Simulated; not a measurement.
Valence configurations of the protactinium ion Pa2+ (all share [Rn]). All-electron calculation, scalar-relativistic Kohn-Sham, BLYP, spin-polarised, spherical densities, finite nucleus; open shells are filled with parallel spins first (spin-orbit coupling, left out, can overturn this in heavy ions); Fermi nuclear charge, rms radius 5.6995 fm. Program: a radial shooting solver on a logarithmic mesh with Libxc functionals. Energies are relative to 5f2 6d1; eigenvalues in eV for spin up.

valence          E (eV)  moment (Bohr magnetons)    e(5f)    e(6d)    e(7p)    e(7s)
5f2 6d1           0.000                        3  -15.389  -14.315        -        -
5f1 6d1 7p1       7.171                        3  -21.110  -17.430  -11.949        -
5f2 7p1           4.361                        3  -17.988        -  -11.524        -
5f1 7p2          12.949                        3  -23.809        -  -13.106        -
5f2 7s1          -0.560                        3  -16.801        -        -  -15.753
5f2.5 6d0.5      -0.362                        3  -14.006  -13.714        -        -
5f2 6d0.5 7s0.5  -0.298                        3  -16.093  -14.791        -  -15.354
5f1 6d1 7s1       1.924                        3  -19.907  -16.548        -  -16.516
5f3              -0.348                        3  -12.712        -        -        -
5f1 6d2           1.979                        3  -18.362  -15.544        -        -

NIST lists [Rn] 5f2 6d1 as the ground configuration; this level of theory puts 5f2 7s1 lower, by 0.560 eV. The energies are those of spherical high-spin densities, not of single terms.

Time and hardware: 10 timed runs behind this took 0.29 to 0.32 s of wall time each (median 0.31 s), on one thread (processor not recorded).
